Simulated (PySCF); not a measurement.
**How exact exchange moves a shielding**

Molecule: `C(B)COC`, C3H9BO.

Atom-mapped SMILES (the numbers label the heavy atoms): `[BH2:1][CH2:2][CH2:3][O:4][CH3:5]` (H(Xn): hydrogen on atom n).

GIAO shieldings (ppm, equivalent atoms averaged) in PySCF 2.14.0 with density-fitted response routines on the PBE0-D3(BJ)/def2-SVP geometry, basis pcSseg-1, gas phase, non-relativistic:

```csv
functional,exact exchange (%),σ(B1),σ(C3),σ(C5),σ(C2)
BLYP,0,2.3,96.5,113.3,134.1
BP86,0,6.1,102.5,118.3,139.1
PBE,0,3.9,102.7,118.9,138.8
B3LYP,20,7.6,103.5,119.0,140.5
PBE0,25,11.0,110.7,125.3,146.5
BHandHLYP,50,15.8,112.2,126.3,148.4
HF,100,33.0,125.6,137.3,160.2
```

Task: Fit each shielding as a line in the percentage of exact exchange.

Result: σ(B1) = 3.5 + 0.28 x (rms 1.5 ppm); σ(C3) = 100.7 + 0.25 x (rms 2.5 ppm); σ(C5) = 117.0 + 0.20 x (rms 2.2 ppm); σ(C2) = 137.6 + 0.23 x (rms 2.0 ppm). The functionals also differ in their semilocal parts, which the line can't hold; Hartree–Fock has no correlation at all.

Task: What does the line predict for mPW1PW91 (25 %), and what does the run give?

Result: σ(B1): 10.5 predicted, 12.1 computed; σ(C3): 107.0 predicted, 110.2 computed; σ(C5): 122.0 predicted, 124.5 computed; σ(C2): 143.3 predicted, 146.2 computed ppm.

Timing: 8 timed runs behind this (inputs of 14 atoms) took 7.5 to 25 s of wall time each (median 15 s), on one thread of Arm Neoverse N1 or Arm Neoverse V1. Among them: HF/pcSseg-1 NMR shielding, 7.5 s; BP86/pcSseg-1 NMR shielding, 25 s. The times give a sense of scale, and aren't a controlled comparison. The hosts were shared with other jobs, which can slow a run.
